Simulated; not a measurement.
Species: Md V. Configuration: [Rn] 5f11.

Method: scalar-relativistic Kohn-Sham, r2SCAN, spin-polarised, spherical densities, finite nucleus; open shells are filled with parallel spins first (spin-orbit coupling, left out, can overturn this in heavy ions); meta-GGA in the generalised Kohn-Sham scheme; Fermi nuclear charge, rms radius 5.89 fm (estimated from 0.836 A^(1/3) + 0.57 fm); computed with a radial shooting solver on a logarithmic mesh with Libxc functionals.

Energy parts (hartree):
| part | energy |
|---|---|
| total | -35609.4197 |
| kinetic | 43757.1740 |
| electron-nucleus | -91713.9556 |
| Hartree | 12906.6722 |
| exchange-correlation | -559.3102 |

Orbitals (lengths in bohr, moments of r in powers of bohr; <r^-3> diverges for s and p1/2):
[
 {"orbital": "1s up", "occ.": "1", "eigenvalue (hartree)": "-5380.604", "<r^4>": "1.171e-07", "<r>": "0.01181", "<r^-3>": "-", "<r^2>": "0.0001988"},
 {"orbital": "1s down", "occ.": "1", "eigenvalue (hartree)": "-5380.604", "<r^4>": "1.171e-07", "<r>": "0.01181", "<r^-3>": "-", "<r^2>": "0.0001988"},
 {"orbital": "2s up", "occ.": "1", "eigenvalue (hartree)": "-1046.941", "<r^4>": "0.00001525", "<r>": "0.04949", "<r^-3>": "-", "<r^2>": "0.002930"},
 {"orbital": "2s down", "occ.": "1", "eigenvalue (hartree)": "-1046.941", "<r^4>": "0.00001525", "<r>": "0.04949", "<r^-3>": "-", "<r^2>": "0.002930"},
 {"orbital": "2p up", "occ.": "3", "eigenvalue (hartree)": "-837.7803", "<r^4>": "0.00001548", "<r>": "0.04751", "<r^-3>": "71500", "<r^2>": "0.002775"},
 {"orbital": "2p down", "occ.": "3", "eigenvalue (hartree)": "-837.7800", "<r^4>": "0.00001548", "<r>": "0.04751", "<r^-3>": "71500", "<r^2>": "0.002775"},
 {"orbital": "3s up", "occ.": "1", "eigenvalue (hartree)": "-273.9245", "<r^4>": "0.0005355", "<r>": "0.1280", "<r^-3>": "-", "<r^2>": "0.01881"},
 {"orbital": "3s down", "occ.": "1", "eigenvalue (hartree)": "-273.8987", "<r^4>": "0.0005355", "<r>": "0.1280", "<r^-3>": "-", "<r^2>": "0.01880"},
 {"orbital": "3p up", "occ.": "3", "eigenvalue (hartree)": "-216.9191", "<r^4>": "0.0006939", "<r>": "0.1345", "<r^-3>": "18040", "<r^2>": "0.02104"},
 {"orbital": "3p down", "occ.": "3", "eigenvalue (hartree)": "-216.8913", "<r^4>": "0.0006938", "<r>": "0.1345", "<r^-3>": "18040", "<r^2>": "0.02104"},
 {"orbital": "3d up", "occ.": "5", "eigenvalue (hartree)": "-174.3277", "<r^4>": "0.0005454", "<r>": "0.1232", "<r^-3>": "1816", "<r^2>": "0.01771"},
 {"orbital": "3d down", "occ.": "5", "eigenvalue (hartree)": "-174.3063", "<r^4>": "0.0005452", "<r>": "0.1231", "<r^-3>": "1816", "<r^2>": "0.01771"},
 {"orbital": "4s up", "occ.": "1", "eigenvalue (hartree)": "-75.04775", "<r^4>": "0.01031", "<r>": "0.2746", "<r^-3>": "-", "<r^2>": "0.08508"},
 {"orbital": "4s down", "occ.": "1", "eigenvalue (hartree)": "-75.03625", "<r^4>": "0.01032", "<r>": "0.2747", "<r^-3>": "-", "<r^2>": "0.08510"},
 {"orbital": "4p up", "occ.": "3", "eigenvalue (hartree)": "-56.45189", "<r^4>": "0.01511", "<r>": "0.2999", "<r^-3>": "4987", "<r^2>": "0.1021"},
 {"orbital": "4p down", "occ.": "3", "eigenvalue (hartree)": "-56.44536", "<r^4>": "0.01510", "<r>": "0.2999", "<r^-3>": "4984", "<r^2>": "0.1021"},
 {"orbital": "4d up", "occ.": "5", "eigenvalue (hartree)": "-40.13946", "<r^4>": "0.01858", "<r>": "0.3100", "<r^-3>": "466.4", "<r^2>": "0.1104"},
 {"orbital": "4d down", "occ.": "5", "eigenvalue (hartree)": "-40.13063", "<r^4>": "0.01856", "<r>": "0.3100", "<r^-3>": "466.2", "<r^2>": "0.1104"},
 {"orbital": "4f up", "occ.": "7", "eigenvalue (hartree)": "-23.78139", "<r^4>": "0.01871", "<r>": "0.2995", "<r^-3>": "107.6", "<r^2>": "0.1041"},
 {"orbital": "4f down", "occ.": "7", "eigenvalue (hartree)": "-23.76061", "<r^4>": "0.01868", "<r>": "0.2995", "<r^-3>": "107.6", "<r^2>": "0.1041"},
 {"orbital": "5s up", "occ.": "1", "eigenvalue (hartree)": "-18.74948", "<r^4>": "0.1686", "<r>": "0.5581", "<r^-3>": "-", "<r^2>": "0.3479"},
 {"orbital": "5s down", "occ.": "1", "eigenvalue (hartree)": "-18.68245", "<r^4>": "0.1675", "<r>": "0.5571", "<r^-3>": "-", "<r^2>": "0.3468"},
 {"orbital": "5p up", "occ.": "3", "eigenvalue (hartree)": "-12.81001", "<r^4>": "0.2856", "<r>": "0.6326", "<r^-3>": "1279", "<r^2>": "0.4488"},
 {"orbital": "5p down", "occ.": "3", "eigenvalue (hartree)": "-12.71851", "<r^4>": "0.2841", "<r>": "0.6315", "<r^-3>": "1288", "<r^2>": "0.4474"},
 {"orbital": "5d up", "occ.": "5", "eigenvalue (hartree)": "-7.17675", "<r^4>": "0.5367", "<r>": "0.7269", "<r^-3>": "102.0", "<r^2>": "0.5993"},
 {"orbital": "5d down", "occ.": "5", "eigenvalue (hartree)": "-7.07123", "<r^4>": "0.5373", "<r>": "0.7263", "<r^-3>": "102.6", "<r^2>": "0.5987"},
 {"orbital": "5f up", "occ.": "7", "eigenvalue (hartree)": "-1.98931", "<r^4>": "2.536", "<r>": "0.9903", "<r^-3>": "13.76", "<r^2>": "1.166"},
 {"orbital": "5f down", "occ.": "4", "eigenvalue (hartree)": "-1.89196", "<r^4>": "2.726", "<r>": "1.002", "<r^-3>": "13.58", "<r^2>": "1.198"},
 {"orbital": "6s up", "occ.": "1", "eigenvalue (hartree)": "-4.04713", "<r^4>": "3.670", "<r>": "1.201", "<r^-3>": "-", "<r^2>": "1.608"},
 {"orbital": "6s down", "occ.": "1", "eigenvalue (hartree)": "-3.97404", "<r^4>": "3.785", "<r>": "1.209", "<r^-3>": "-", "<r^2>": "1.631"},
 {"orbital": "6p up", "occ.": "3", "eigenvalue (hartree)": "-2.57297", "<r^4>": "8.513", "<r>": "1.473", "<r^-3>": "220.3", "<r^2>": "2.426"},
 {"orbital": "6p down", "occ.": "3", "eigenvalue (hartree)": "-2.52793", "<r^4>": "8.828", "<r>": "1.486", "<r^-3>": "213.5", "<r^2>": "2.469"}
]

The highest occupied level is 5f down at -51.483 eV. Spin moment in Bohr magnetons: 3. The density falls to 0.001 e/bohr^3 at r = 3.11 bohr. For comparison, the ionisation energy in NIST's Atomic Spectra Database is 54 eV (theoretical). In exact Kohn-Sham theory the highest level is minus the ionisation energy, but local and semilocal functionals leave it too shallow, through self-interaction and a potential that decays too fast; potentials with the right tail come closer. The spin density at the nucleus is -7.5 e/bohr^3 (1s 0.1, 2s -1.8, 3s -31.1, 4s 39.8, 5s -104.1, 6s 89.6).

The calculation behind this took 0.4 s of wall time on one thread (processor not recorded).
